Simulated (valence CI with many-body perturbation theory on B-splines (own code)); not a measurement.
**Sg LVI: E2, M1 decay**

Method: valence CI with perturbative core correlation (CI+MBPT): five valence electrons over a frozen Dirac-Fock core [Kr] 4d10, radial functions for each j: 7 s, 7 p, 7 d, 7 f, 4 g, 2 h, with the one-electron correlation potential Σ1 (screened to all orders), the two-electron term Σ2, the three-electron term Σ3, Breit, model QED; selected single and double excitations, second order for the rest, scaled by the run's own slope (own B-spline code, finite nucleus).

The last digits are not significant, and no measured levels were compared; by estimate large intervals hold to a few tenths of a per cent, small ones and those within an open d or f shell to about a per cent. Among the levels kept, up to 920 cm⁻¹ of a level comes from second order outside the variational space, and about a tenth of that is noise between levels of different J, which matters for small intervals. Only levels of the ground parity were solved; by the run's estimate the other parity begins above the list, which can be wrong where configurations are misplaced. The start configuration was taken from a lighter ion of the sequence.

Lines 51 to 100 of 120 in falling wavelength, among levels below 1352300 cm⁻¹, chosen from the decays that carry over 1 % of a level's rate. Wavelengths and rates use the calculated energies. Electric multipoles are in the length gauge, E1 and E2 with the static RPA response of the core. Weak lines are less certain than strong ones. Lines between different terms over intervals too small for the method are left out, as are lines whose strength nearly cancels. Branching is blank where the lifetime is uncertain.

Levels are named by their leading jj configuration (3d3/2^4 stands for four electrons in 3d with j = 3/2), which in mixed levels can hold well under half, so a name can repeat and another be missing. Letters in brackets count levels of one name in rising energy.

```tsv
λ vac (Å)	Upper	Lower	Type	A (s⁻¹)	Branch %
499.6	(4f5/2^4 4f7/2) J=7/2 [c]	(4f5/2^4 4f7/2) J=9/2 [a]	M1	4.99e+03	17.0
492.3	(4f5/2^3 4f7/2^2) J=9/2 [c]	(4f5/2^4 4f7/2) J=9/2 [b]	M1	5.19e+03	2.7
488.4	(4f5/2^3 4f7/2^2) J=11/2 [a]	(4f5/2^4 4f7/2) J=11/2 [a]	M1	1.26e+05	35.7
486.7	(4f5/2^3 4f7/2^2) J=5/2 [b]	(4f5/2^4 4f7/2) J=7/2 [b]	M1	5.25e+04	11.4
485.5	(4f5/2^3 4f7/2^2) J=13/2 [a]	(4f5/2^4 4f7/2) J=13/2	M1	1.91e+05	62.8
479.0	(4f5/2^3 4f7/2^2) J=11/2 [b]	(4f5/2^4 4f7/2) J=9/2 [b]	M1	1.17e+04	
471.5	(4f5/2^3 4f7/2^2) J=13/2 [a]	(4f5/2^4 4f7/2) J=11/2 [a]	M1	1.05e+05	34.7
470.5	(4f5/2^3 4f7/2^2) J=7/2 [b]	(4f5/2^4 4f7/2) J=7/2 [b]	M1	4.25e+04	16.2
469.2	(4f5/2^3 4f7/2^2) J=5/2 [c]	(4f5/2^4 4f7/2) J=5/2 [b]	M1	2.44e+04	16.6
462.2	(4f5/2^3 4f7/2^2) J=9/2 [b]	(4f5/2^4 4f7/2) J=7/2 [b]	M1	6.83e+04	24.4
462.1	(4f5/2^4 4f7/2) J=7/2 [a]	(4f5/2^5) J=5/2	M1	3.77e+05	100.0
459.4	(4f5/2^3 4f7/2^2) J=11/2 [a]	(4f5/2^4 4f7/2) J=9/2 [a]	M1	2.12e+05	59.9
450.4	(4f5/2^3 4f7/2^2) J=15/2 [a]	(4f5/2^4 4f7/2) J=15/2	M1	2.96e+05	88.7
443.3	(4f5/2^3 4f7/2^2) J=9/2 [d]	(4f5/2^4 4f7/2) J=9/2 [b]	M1	7.12e+03	2.4
443.0	(4f5/2^3 4f7/2^2) J=11/2 [c]	(4f5/2^4 4f7/2) J=9/2 [b]	M1	7.60e+04	
439.0	(4f5/2^3 4f7/2^2) J=9/2 [c]	(4f5/2^4 4f7/2) J=7/2 [b]	M1	1.17e+05	61.4
435.6	(4f5/2^4 4f7/2) J=5/2 [a]	(4f5/2^5) J=5/2	M1	3.24e+05	100.0
430.4	(4f5/2^3 4f7/2^2) J=3/2 [a]	(4f5/2^4 4f7/2) J=1/2	M1	2.81e+05	57.1
425.5	(4f5/2^3 4f7/2^2) J=13/2 [a]	(4f5/2^4 4f7/2) J=15/2	M1	3.04e+03	1.0
423.7	(4f5/2^3 4f7/2^2) J=1/2 [a]	(4f5/2^4 4f7/2) J=1/2	M1	7.70e+04	15.1
420.6	(4f5/2^4 4f7/2) J=3/2 [a]	(4f5/2^5) J=5/2	M1	1.97e+05	100.0
419.5	(4f5/2^3 4f7/2^2) J=5/2 [a]	(4f5/2^4 4f7/2) J=3/2 [a]	M1	2.09e+05	27.9
418.4	(4f5/2^3 4f7/2^2) J=17/2 [a]	(4f5/2^4 4f7/2) J=15/2	M1	2.39e+05	100.0
415.6	(4f5/2^3 4f7/2^2) J=15/2 [b]	(4f5/2^4 4f7/2) J=13/2	M1	1.58e+05	99.6
411.2	(4f5/2^4 4f7/2) J=7/2 [c]	(4f5/2^4 4f7/2) J=5/2 [a]	M1	4.72e+03	16.0
405.6	(4f5/2^3 4f7/2^2) J=5/2 [a]	(4f5/2^4 4f7/2) J=5/2 [a]	M1	2.95e+05	39.2
402.3	(4f5/2^3 4f7/2^2) J=9/2 [a]	(4f5/2^4 4f7/2) J=7/2 [a]	M1	6.38e+05	91.8
401.4	(4f5/2^3 4f7/2^2) J=7/2 [b]	(4f5/2^4 4f7/2) J=9/2 [a]	M1	1.99e+05	76.0
399.6	(4f5/2^3 4f7/2^2) J=9/2 [d]	(4f5/2^4 4f7/2) J=7/2 [b]	M1	3.09e+04	10.4
398.5	(4f5/2^3 4f7/2^2) J=11/2 [b]	(4f5/2^4 4f7/2) J=13/2	M1	1.73e+04	
397.9	(4f5/2^3 4f7/2^2) J=3/2 [a]	(4f5/2^4 4f7/2) J=3/2 [a]	M1	1.65e+05	33.4
397.7	(4f5/2^3 4f7/2^2) J=9/2 [c]	(4f5/2^4 4f7/2) J=11/2 [a]	M1	4.61e+04	24.2
397.1	(4f5/2^3 4f7/2^2) J=13/2 [b]	(4f5/2^4 4f7/2) J=13/2	M1	3.68e+04	21.0
395.4	(4f5/2^3 4f7/2^2) J=9/2 [b]	(4f5/2^4 4f7/2) J=9/2 [a]	M1	9.72e+04	34.7
392.1	(4f5/2^3 4f7/2^2) J=1/2 [a]	(4f5/2^4 4f7/2) J=3/2 [a]	M1	4.33e+05	84.9
391.2	(4f5/2^3 4f7/2^2) J=5/2 [c]	(4f5/2^4 4f7/2) J=7/2 [b]	M1	4.33e+04	29.4
390.1	(4f5/2^4 4f7/2) J=7/2 [c]	(4f5/2^4 4f7/2) J=7/2 [a]	M1	2.46e+03	8.4
389.5	(4f5/2^4 4f7/2) J=1/2	(4f5/2^5) J=5/2	E2	3.74e+01	11.2
389.0	(4f5/2^3 4f7/2^2) J=11/2 [b]	(4f5/2^4 4f7/2) J=11/2 [a]	M1	7.74e+04	
387.7	(4f5/2^3 4f7/2^2) J=13/2 [b]	(4f5/2^4 4f7/2) J=11/2 [a]	M1	1.29e+04	7.4
387.3	(4f5/2^3 4f7/2^2) J=7/2 [a]	(4f5/2^4 4f7/2) J=5/2 [a]	M1	3.72e+05	65.6
387.2	(4f5/2^3 4f7/2^2) J=13/2 [c]	(4f5/2^4 4f7/2) J=13/2	M1	3.24e+03	2.8
385.3	(4f5/2^3 4f7/2^2) J=3/2 [a]	(4f5/2^4 4f7/2) J=5/2 [a]	M1	4.13e+04	8.4
385.0	(4f5/2^3 4f7/2^2) J=5/2 [a]	(4f5/2^4 4f7/2) J=7/2 [a]	M1	2.43e+05	32.3
378.3	(4f5/2^3 4f7/2^2) J=9/2 [c]	(4f5/2^4 4f7/2) J=9/2 [a]	M1	1.06e+04	5.6
378.2	(4f5/2^3 4f7/2^2) J=13/2 [c]	(4f5/2^4 4f7/2) J=11/2 [a]	M1	8.99e+04	78.5
370.3	(4f5/2^3 4f7/2^2) J=11/2 [b]	(4f5/2^4 4f7/2) J=9/2 [a]	M1	1.51e+04	
368.5	(4f5/2^3 4f7/2^2) J=7/2 [a]	(4f5/2^4 4f7/2) J=7/2 [a]	M1	1.34e+05	23.7
367.8	(4f5/2^3 4f7/2^2) J=19/2	(4f5/2^4 4f7/2) J=15/2	E2	9.21e+00	2.0
365.1	(4f5/2^3 4f7/2^2) J=9/2 [d]	(4f5/2^4 4f7/2) J=11/2 [a]	M1	1.30e+05	43.6
```

Time and hardware: the run behind this took 6 min of wall time on one thread of Intel Xeon at 2.3 GHz. The host was shared with other jobs.
